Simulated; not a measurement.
Species: CH$_{7}$BO, charge 0, singlet. CH7BO (SMILES BC.O).
B3LYP-D3(BJ)/def2-TZVP minimum from the program:
```
B
H 1 1.2028
H 1 1.2078 2 114.72
C 1 1.5874 2 117.67 3 143.43
H 4 1.0937 1 113.39 2 46.21
H 4 1.0955 5 106.68 1 119.44
H 4 1.0966 5 108.00 6 113.34
O 1 1.7835 2 98.81 3 -106.10
H 8 0.9662 1 107.68 2 59.86
H 8 0.9668 9 107.14 1 -116.54
```

Total energies in hartree. UHF or UKS for unpaired electrons; spin-orbit terms are left out. Correlated methods leave the cores frozen. No relativity. For partners of very few electrons the exact lower level stands in for a higher one.

```csv
species,HF/cc-pVTZ,CCSD(T)/cc-pVTZ,HF/cc-pVQZ,CCSD(T)/cc-pVQZ,CCSD(T)/cc-pVDZ,CCSDT(Q)/cc-pVDZ
1: CH7BO (SMILES BC.O),-141.52870,-142.14900,-141.53912,-142.19348,-141.98962,-141.99126
2: B (doublet),-24.53207,-24.59810,-24.53297,-24.60084,-24.58941,-24.58977
3: H (doublet),-0.49981,-0.49981,-0.49995,-0.49995,-0.49928,-0.49928
4: C (triplet),-37.69157,-37.78076,-37.69331,-37.78654,-37.76038,-37.76071
5: O (triplet),-74.81176,-74.97396,-74.81729,-74.99357,-74.90995,-74.91013
```

Problem. Work out the atomisation energy (electronic, to ground-state atoms) in kcal/mol: take Hartree-Fock from cc-pVQZ, extrapolate the CCSD(T) correlation energy as X^-3 (X = 3, 4), and add CCSDT(Q) - CCSD(T) in cc-pVDZ. 1 hartree = 627.51 kcal/mol.

Solution. 
Species 1: correlation (64·(-0.65436) - 27·(-0.62030))/37 = -0.67921; step -0.00164; E1 = -141.53912 + (-0.67921) + (-0.00164) = -142.21997
Species 2: correlation (64·(-0.06787) - 27·(-0.06603))/37 = -0.06921; step -0.00036; E2 = -24.53297 + (-0.06921) + (-0.00036) = -24.60254
Species 3: correlation (64·(0.00000) - 27·(0.00000))/37 = 0.00000; step +0.00000; E3 = -0.49995 + (0.00000) + (+0.00000) = -0.49995
Species 4: correlation (64·(-0.09323) - 27·(-0.08919))/37 = -0.09618; step -0.00033; E4 = -37.69331 + (-0.09618) + (-0.00033) = -37.78982
Species 5: correlation (64·(-0.17628) - 27·(-0.16220))/37 = -0.18655; step -0.00018; E5 = -74.81729 + (-0.18655) + (-0.00018) = -75.00402
-1·E1 +1·E2 +7·E3 +1·E4 +1·E5 = 1.32394 hartree = 830.8 kcal/mol.
